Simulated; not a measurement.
The dubnium ion Db13+, configuration [Xe] 4f14 5d10 5f6 6s1 6p6 7p1 (not the ground configuration). Calculated with a radial shooting solver on a logarithmic mesh with Libxc functionals: scalar-relativistic Kohn-Sham, LDA (Slater exchange, Perdew-Wang correlation), spin-polarised, spherical densities, point nucleus; open shells are filled with parallel spins first (spin-orbit coupling, left out, can overturn this in heavy ions).

Normalised radial functions P(r) = r R(r), r in bohr:

```
   r/bohr * 6s up, o 5f down, + 6p up (the largest magnitude, 1.27, reaches the edge; | marks zero, & curves that meet)
 0.001362                             &  *
 0.001845                             &   *
 0.002481                             &   *
 0.003336                             o+  *
 0.004521                             o+  *
 0.006078                             o +*
 0.008237                             o &
  0.01107                             &  +
  0.01501                           * o    +
  0.02018                        *    o    +
  0.02735                       *     o    +
  0.03677                        *    |o  +
  0.04983                             & o
    0.067                        +    |   o *
   0.0908                     +       |      o*
   0.1221                         +   | *         o
   0.1641                     *       |    +         o
   0.2224                   *         |         +   o
   0.2991                             |  & o
   0.4053                 +o          |               *
   0.5449     o           +           |     *
   0.7385  o        *                 |      +
   0.9929  *       o                  |                      +
    1.346             *      o        |                    +
    1.809                        *  o |        +
    2.452                            *o +
    3.297                             &
    4.468                             &
    6.007                             &
```

6s up: eigenvalue -319.64 eV, 5 radial nodes at r = 0.0117, 0.0504, 0.131, 0.283, 0.590 bohr, <r> = 0.986 bohr, 90 % of the charge inside 1.37 bohr. 5f down (empty): eigenvalue -272.49 eV, 1 radial node at r = 0.334 bohr, <r> = 0.760 bohr, 90 % of the charge inside 1.13 bohr. 6p up: eigenvalue -253.75 eV, 4 radial nodes at r = 0.0497, 0.140, 0.315, 0.673 bohr, <r> = 1.14 bohr, 90 % of the charge inside 1.59 bohr.

Cost: the run behind this took 0.29 s (wall time) on one thread (processor not recorded).
